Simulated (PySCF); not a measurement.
Computed structure and properties of Yb(HCOO)2

System: Yb(HCOO)2 (singlet in the valence; each metal's 4f electrons, 14 of them, lie in its core potential, out of spins and levels); start: template (D2d). Method: PySCF 2.14.0, RKS TPSS, Yb lcecp-0-SVP with ECP60, O def2-SVP, C def2-SVP, H def2-SVP; non-relativistic Hamiltonian with scalar-relativistic core potentials where named; density fitting; no spin-orbit coupling.

Input of the relaxation:

```python
mol = gto.M(atom='''
Yb     0.00000    -0.00000    -0.00000
O      0.77780     0.77780     2.30890
O     -0.77780    -0.77780     2.30890
C      0.00000     0.00000     2.92890
H      0.00000     0.00000     4.02890
O      0.77780    -0.77780    -2.30890
O     -0.77780     0.77780    -2.30890
C     -0.00000    -0.00000    -2.92890
H     -0.00000    -0.00000    -4.02890''',
    basis={'Yb': 'lcecp-0-SVP', 'O': 'def2-SVP', 'C': 'def2-SVP', 'H': 'def2-SVP'},
    ecp={'Yb': 'lcecp-0-SVP'},
    charge=0, spin=0)
mf = dft.RKS(mol, xc='TPSS')
mf.grids.atom_grid = (50, 194)  # f atoms: unpruned, at least (60, 302)
mf = mf.density_fit()  # fitting sets: Yb AutoAux, O def2-universal-JKFIT, C def2-universal-JKFIT, H def2-universal-JKFIT
mf.conv_tol = 1e-08; mf.max_cycle = 55
mf.kernel(dm0)  # dm0: converged density of the start geometry
# quasi-Newton relaxation in Cartesian coordinates to a largest gradient under 0.00045 Eh/bohr, steps kept in the point group
```

Run from Python with OMP_NUM_THREADS=2; the lines above give its settings. Where DIIS fails, smearing, a level shift and second-order steps follow.
It took 6.2 min on 2 threads of Intel(R) Xeon(R) Processor @ 2.50GHz (Skylake/Cascade Lake), on a shared host, from the converged density of the start.

Course of the relaxation:

```csv
step,energy above end (eV),largest force component within the symmetry (eV/Å)
0,0.3523,0.954
1,0.1979,0.832
2,0.0776,0.327
3,0.0067,0.376
4,0.0005,0.126
5,0.0000,0.004
```

Relaxed geometry (D2d):

```xyz
9

Yb    0.0000    0.0000    0.0000
O     0.7950    0.7950    2.1220
O    -0.7950   -0.7950    2.1220
C     0.0000    0.0000    2.7222
H     0.0000    0.0000    3.8379
O     0.7950   -0.7950   -2.1220
O    -0.7950    0.7950   -2.1220
C     0.0000    0.0000   -2.7222
H     0.0000    0.0000   -3.8379
```

| contact | Å |
| --- | --- |
| Yb1–O2 (HCOO) | 2.401 |
| Yb1–O6 (HCOO) | 2.401 |

On the finer grid (75, 302):

| Item | Value |
| --- | --- |
| HOMO | not given (4f levels lie in the core) |
| LUMO | not given (4f levels lie in the core) |
| Dipole about the centre of mass | 0.00 D |
| Set of Mulliken populations of Yb1 outside the core potential | s 2.31, p 6.19, d 0.57, f 0.01 |
| D3(BJ) dispersion energy (not in the energies) | -0.206 eV |

```csv
atom,Mulliken (e),Löwdin (e),spin (e)
Yb1,0.92,0.75,0.00
O2,-0.41,-0.26,0.00
O3,-0.41,-0.26,0.00
C4,0.34,0.13,0.00
H5,0.03,0.01,0.00
O6,-0.41,-0.26,0.00
O7,-0.41,-0.26,0.00
C8,0.34,0.13,0.00
H9,0.03,0.01,0.00
```

The 4f levels lie in the core potential and are missing.

No frequency check is given for this geometry.

Taking off one HCOO (charge -1, singlet; the rest: singlet) in vacuum, both parts rigid, costs 8.39 eV; the small basis without counterpoise inflates it. Most of it is the attraction of opposite charges; other ways to part are cheaper, and one spin state was tried for the rest.

Rigid scan of HCOO along the line from its metal:

(distance to the donors' midpoint (Å), energy (eV)): (1.82, 0.642), (1.92, 0.251), (2.02, 0.056), (2.12, 0.000), (2.22, 0.043), (2.32, 0.156), (2.52, 0.503), (2.82, 1.143), (3.22, 1.991), (3.72, 2.885)

One start shape was tried, so this needn't be the lowest isomer.

An lcecp potential fixes the number of 4f electrons, so in runs with it no electron can move into or out of that shell.
